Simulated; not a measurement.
Reactions of C₅HF₈GaO₂, SMILES `FC(F)(F)C1=CC(C(F)(F)F)=[O+][Ga-]([F])([F])[O]1`.

Gas-phase electronic energies from the program, PBE0-D4/def2-TZVP geometries. CCSD(T)/CBS adds triple-zeta CCSD(T) − MP2 to the extrapolated MP2 energy (def2 sets, frozen cores). This one scheme is used for every species. Double bonds are as drawn, so ΔE can hold a change between cis and trans. Functionals use def2-TZVPP. Elements past krypton have def2 core potentials. For Ga, In, Se outer-core shells are correlated without core-valence functions, which leaves a few kJ/mol of doubt a bond. Scalar relativity is left out up to krypton. One conformer a species, not always the lowest.

```
                                                                                                                                           reaction  CCSD/CBS(def2) (kcal/mol)  PBE0-D4 (kcal/mol)  ωB97X-V (kcal/mol)  CCSD(T)/CBS(def2) (kcal/mol)
    `FC(F)(F)C1=CC(C(F)(F)F)=[O+][Ga-]([F])([F])[O]1` + `[OH][In]([F])[F]` → `FC(F)(F)C1=CC(C(F)(F)F)=[O+][In-]([F])([F])[O]1` + `[OH][Ga]([F])[F]`                       -1.2                 1.3                 0.5                          -1.1
              `FC(F)(F)C1=CC(C(F)(F)F)=[O+][Ga-]([F])([F])[O]1` + `CB(Cl)[SeH]` → `[F][Ga]([F])[SeH]` + `C[B-]1(Cl)OC(C(F)(F)F)=CC(C(F)(F)F)=[O+]1`                       -3.1                -5.4                -4.7                          -3.7
                     `FC(F)(F)C1=CC(C(F)(F)F)=[O+][Ga-]([F])([F])[O]1` + `CB(O)O` → `C[B-]1(O)OC(C(F)(F)F)=CC(C(F)(F)F)=[O+]1` + `[OH][Ga]([F])[F]`                       31.3                29.6                29.5                          29.9
            `FC(F)(F)C1=CC(C(F)(F)F)=[O+][Ga-]([F])([F])[O]1` + `C/C(Cl)=C\Cl` → `FC(F)(F)C1=CC(C(F)(F)F)=[O+][Ga-]([F])([Cl])[O]1` + `C/C(Cl)=C/F`                       -2.1                -3.6                -3.3                          -1.6
`FC(F)(F)C1=CC(C(F)(F)F)=[O+][Ga-]([F])([F])[O]1` + `C[CH2][Al]([F])[F]` → `C[CH2][Ga]([F])[F]` + `FC(F)(F)C1=CC(C(F)(F)F)=[O+][Al-]([F])([F])[O]1`                      -27.1               -26.1               -25.8                         -26.6
```

Largest T1 diagnostic: 0.018, for `[OH][In]([F])[F]`.

Wall times of runs on species here (5 to 21 atoms): PBE0-D4/def2-TZVPP single point (15 runs), 1.1 to 18 s each on 2 to 11 threads, plus one NVIDIA H100 GPU for 6 of the runs; wB97X-V/def2-TZVPP single point (15 runs), 2.5 to 11 s each on 2 to 11 threads, plus one NVIDIA H100 GPU for 6 of the runs; CCSD(T)/def2-TZVPP single point (15 runs), 4.2 s to 3.9 min each on 2 to 11 threads, plus one NVIDIA H100 GPU for 9 of the runs; PBE0-D4/def2-TZVP vibrational analysis (7 runs), 32 s to 3.3 min each on 2 to 4 threads. They ran on various AMD EPYC and Arm Neoverse processors (where recorded). Some hosts and some GPUs were shared, so the times are rough. The program was a development build.
